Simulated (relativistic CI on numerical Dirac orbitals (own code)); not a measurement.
# Level scheme of Po LXXX

Calculated at this level of theory: Dirac-Coulomb-Breit CI, separate exchange-only KLI orbitals for each configuration, model QED (radiative potential, 1s self-energy scaled to tabulated hydrogen-like ionisation energies), unscaled Slater integrals (own radial code, finite nucleus).

CI space (outside the closed core 1s2): 2s2 2p, 2s 2p2, 2p3, 2s2 3s, 2p2 3s, 2p2 3p, 2s2 3p, 2p2 3d, 2s2 3d, 2s 2p 3s, 2s 2p 3p, 2s 2p 3d, 2s2 4s, 2s2 4p, 2s2 4d, 2s2 4f. Levels of other configurations are missing.

```
No.  Configuration  Term    J   E (eV)    %  Next component (%)     jj configuration (%)
 41     2p2(1S) 3p   2P°  3/2  15904.9   33              18 4D°       2p1/2^2 3p3/2 (94)
 42     2p2(1S) 3d    2D  3/2  15951.9   42               31 4F       2p1/2^2 3d3/2 (98)
 43     2p2(1S) 3d    2D  5/2  16164.0   36               18 4D       2p1/2^2 3d5/2 (98)
 44       2s 2p 3s   4P°  5/2  17261.1  100                            2s 2p3/2 3s (100)
 45       2s 2p 3s   2P°  3/2  17295.3   75              25 4P°        2s 2p3/2 3s (100)
 46       2s 2p 3s   2P°  1/2  17379.6   90              10 4P°        2s 2p3/2 3s (100)
 47       2s 2p 3p    4P  3/2  17383.3   45               27 4S     2s 2p3/2 3p1/2 (100)
 48       2s 2p 3p    2D  5/2  17383.7   44               38 4D     2s 2p3/2 3p1/2 (100)
 49       2s 2p 3s   2P°  3/2  17389.1   82              17 4P°         2s 2p3/2 3s (99)
 50       2s 2p 3p    2P  1/2  17489.7   46               29 2S      2s 2p3/2 3p1/2 (99)
 51       2s 2p 3p    2D  3/2  17491.1   61               20 2P      2s 2p3/2 3p1/2 (99)
 52     2p2(3P) 3s    4P  3/2  17622.5   88               10 2P      2p1/2 2p3/2 3s (99)
 53     2p2(3P) 3s    2P  1/2  17635.5   66               33 4P      2p1/2 2p3/2 3s (99)
 54     2p2(1D) 3s    2D  5/2  17640.9   65               34 4P      2p1/2 2p3/2 3s (99)
 55     2p2(1D) 3s    2D  3/2  17651.2   64               34 2P     2p1/2 2p3/2 3s (100)
 56     2p2(3P) 3p   4P°  1/2  17702.8   49              28 4D°  2p1/2 2p3/2 3p1/2 (100)
 57     2p2(3P) 3p   4D°  3/2  17708.8   54              23 2D°  2p1/2 2p3/2 3p1/2 (100)
 58     2p2(1D) 3p   2F°  5/2  17721.4   51              30 2D°  2p1/2 2p3/2 3p1/2 (100)
 59     2p2(1D) 3p   2P°  3/2  17783.4   43              25 2D°   2p1/2 2p3/2 3p1/2 (99)
 60       2s 2p 3p    4D  7/2  18135.6  100                         2s 2p3/2 3p3/2 (100)
 61       2s 2p 3p    2P  3/2  18149.5   55               32 4S     2s 2p3/2 3p3/2 (100)
 62       2s 2p 3p    4P  5/2  18172.5   53               43 2D     2s 2p3/2 3p3/2 (100)
 63       2s 2p 3p    2S  1/2  18178.7   47               41 2P     2s 2p3/2 3p3/2 (100)
 64       2s 2p 3d   4D°  5/2  18218.6   44              22 2D°     2s 2p3/2 3d3/2 (100)
 65       2s 2p 3d   4D°  3/2  18226.0   43              39 4P°     2s 2p3/2 3d3/2 (100)
 66       2s 2p 3d   2F°  7/2  18228.6   44              44 4F°      2s 2p3/2 3d3/2 (99)
 67       2s 2p 3d   4P°  1/2  18233.1   82              16 4D°     2s 2p3/2 3d3/2 (100)
 68       2s 2p 3p    2D  5/2  18254.2   71               16 4D     2s 2p3/2 3p3/2 (100)
 69       2s 2p 3p    2P  3/2  18277.2   57               29 2D     2s 2p3/2 3p3/2 (100)
 70       2s 2p 3p    2S  1/2  18282.7   59               24 2P     2s 2p3/2 3p3/2 (100)
 71       2s 2p 3d   2D°  3/2  18327.8   62              13 4F°      2s 2p3/2 3d3/2 (97)
 72       2s 2p 3d   2F°  5/2  18333.0   68              15 2D°     2s 2p3/2 3d3/2 (100)
 73       2s 2p 3d   2P°  1/2  18345.0   72              24 4D°      2s 2p3/2 3d3/2 (99)
 74       2s 2p 3d   4F°  9/2  18395.7  100                         2s 2p3/2 3d5/2 (100)
 75       2s 2p 3d   2D°  5/2  18425.0   41              33 4P°      2s 2p3/2 3d5/2 (99)
 76       2s 2p 3d   4D°  7/2  18431.6   51              40 2F°      2s 2p3/2 3d5/2 (97)
 77       2s 2p 3d   2D°  3/2  18441.6   38              38 2P°      2s 2p3/2 3d5/2 (92)
 78       2s 2p 3d   2P°  1/2  18461.9   76               7 4D°      2s 2p3/2 3d5/2 (88)
 79     2p2(3P) 3p   4D°  5/2  18486.2   51              35 4P°   2p1/2 2p3/2 3p3/2 (99)
 80     2p2(1D) 3p   2P°  1/2  18495.0   33              27 4P°   2p1/2 2p3/2 3p3/2 (90)
 81     2p2(1D) 3p   2F°  7/2  18497.7   51              26 4D°   2p1/2 2p3/2 3p3/2 (77)
 82     2p2(3P) 3p   2D°  3/2  18500.4   50              26 2P°   2p1/2 2p3/2 3p3/2 (94)
 83       2s 2p 3d   2F°  7/2  18526.2   59       14 2p2 3p 2F°      2s 2p3/2 3d5/2 (79)
 84     2p2(3P) 3p   4S°  3/2  18529.0   34              27 2D°   2p1/2 2p3/2 3p3/2 (99)
 85     2p2(1D) 3p   2D°  5/2  18530.6   34     32 2s 2p 3d 2D°   2p1/2 2p3/2 3p3/2 (51)
```

Energies count from the lowest computed level; ° marks odd parity. Percentages are summed over parent terms; the parents shown are those of the largest component, closed shells are left out there. Filled j subshells are mostly left out of the jj labels.

The mean weight of the leading LS term, summed over parents, in these 45 levels is 58 %, and that of the leading jj configuration (from the same eigenvectors) 96 %, so the LS labels are nominal.

At this charge energies of transitions that change n are usually good to better than 1 %, and those within a shell (Δn = 0) to a few per cent.

LS names give the leading component of a level, which can be under half, so a name can repeat, a term be missing and a line seem to break the LS rules.

Timing: the calculation behind this took 0.48 s (wall time) on one thread (processor not recorded).
